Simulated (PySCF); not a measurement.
Start geometry of Si(SiH3)Me3, `C[Si](C)(C)[SiH3]` from GFN2-xTB (Å):
```
atom  x, y, z in Å
Si1    0.0612   -0.0759   -0.0659
Si2   -0.0146   -0.0318    2.2411
H3     0.7109    1.0818    2.8005
H4     0.6816   -1.2380    2.7960
H5    -1.3526    0.0664    2.7889
C6     1.7688    0.0328   -0.7855
H7     1.8166    0.0106   -1.8646
H8     2.3884   -0.8346   -0.4619
H9     2.3175    0.9167   -0.3916
C10   -0.9093    1.5350   -0.7374
H11   -0.9314    1.5468   -1.8278
H12   -0.4074    2.4621   -0.4115
H13   -2.0205    1.6042   -0.4656
C14   -0.9320   -1.5334   -0.7686
H15   -1.9290   -1.6229   -0.4574
H16   -0.3950   -2.4151   -0.4457
H17   -0.8816   -1.5052   -1.8828
```

Question: What comes out of this run: PBE0-D3(BJ)/def2-SVP geometry optimisation, gas phase in PySCF 2.14.0?

Answer: 
```
atom  x, y, z in Å
Si1   -0.0004    0.0013   -0.1399
Si2   -0.0096   -0.0251    2.2115
H3     0.7130    1.1628    2.7722
H4     0.6563   -1.2565    2.7485
H5    -1.4090    0.0026    2.7490
C6     1.7829    0.0210   -0.7531
H7     1.8085    0.0245   -1.8553
H8     2.3342   -0.8667   -0.4056
H9     2.3196    0.9148   -0.3991
C10   -0.9011    1.5467   -0.7392
H11   -0.9099    1.5861   -1.8408
H12   -0.4106    2.4612   -0.3710
H13   -1.9460    1.5588   -0.3916
C14   -0.8771   -1.5419   -0.7786
H15   -1.9202   -1.5821   -0.4285
H16   -0.3697   -2.4577   -0.4372
H17   -0.8895   -1.5505   -1.8809
```

The energy falls by 41.5 kJ/mol over 7 energy and gradient evaluations, the largest force component goes from 0.0461 to 1.6e-04 Eh/bohr, and the atoms move by 0.065 Å rms after alignment. The bond that changes most is Si1–C10 (ends: silicon bonded to 3 C and Si; carbon bonded to Si and 3 H), which shortens by 0.110 Å. Bonds longer at the end by more than 0.005 Å: 8 of 16; shorter: 6. Among the angles that change most is Si1–C14–H16, from 104.8° to 111.2°. Among the dihedrals that turn most is C6–Si1–C14–H17, from -51° to -61°. Rotational constants go from 3009, 1881, 1862 to 3014, 1893, 1892 MHz. The orientation of the end geometry is arbitrary; only internal coordinates are fixed.

The run used 138 basis functions and 41 SCF cycles in all. Time: 2.2 min wall; peak memory 0.60 GiB. Hardware: one thread of an Intel Xeon at 2.50 GHz, no GPU, shared host with 64 logical CPUs at a one-minute load of 64.

Stationary, but not proved a minimum.
